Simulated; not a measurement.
barium atom (Ba), singlet (core potentials on Ba).

Here is a job for the program.
Input:
```yaml
crystal:
  periodic: [false, false, false]
  atoms:
    - {symbol: Ba, position_ang: [0.00000000, 0.00000000, 0.00000000]}
basis:
  gaussian:
    orbitals: def2-SVP
hamiltonian:
  xc: revpbe
accuracy: high
```

Task: What does this run give for the number of basis functions, total energy?

Result: 
```
Item                              Result
-------------------------  -------------
number of basis functions             30
total energy               -25.468446 Ha
```
